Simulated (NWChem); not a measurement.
Isomers of C₂H₃FN₂Si, each optimised at B3LYP/6-31G* with NWChem, gas phase unless a solvent is named. Flexible species stand in one conformer each, which need not be the lowest. Pople sets run with spherical d functions. Relative energies count from the lowest isomer at each level and are electronic, without zero-point energy, on those geometries.

A: F[Si@@H]1C=NC=N1
B: N#C/N=C\[SiH2]F
C: C1=N[SiH](F)N=C1
D: F[SiH2]/N=C/C#N

Which isomer is lowest, and do the levels agree? Levels: B3LYP/6-31G*; PBE/def2-TZVP; B3LYP/def2-TZVP; Hartree-Fock/def2-TZVP; TPSSh/def2-TZVP; BLYP/def2-TZVP.

All put C lowest.
```json
[
 {"quantity": "relative energy, B3LYP/6-31G* (kcal/mol)", "A": "13.6", "B": "33.3", "C": "0.0", "D": "14.3"},
 {"quantity": "relative energy, PBE/def2-TZVP (kcal/mol)", "A": "13.2", "B": "33.9", "C": "0.0", "D": "16.1"},
 {"quantity": "relative energy, B3LYP/def2-TZVP (kcal/mol)", "A": "14.3", "B": "32.9", "C": "0.0", "D": "12.3"},
 {"quantity": "relative energy, Hartree-Fock/def2-TZVP (kcal/mol)", "A": "15.9", "B": "35.7", "C": "0.0", "D": "11.8"},
 {"quantity": "relative energy, TPSSh/def2-TZVP (kcal/mol)", "A": "13.9", "B": "34.4", "C": "0.0", "D": "14.9"},
 {"quantity": "relative energy, BLYP/def2-TZVP (kcal/mol)", "A": "13.6", "B": "28.4", "C": "0.0", "D": "8.8"}
]
```
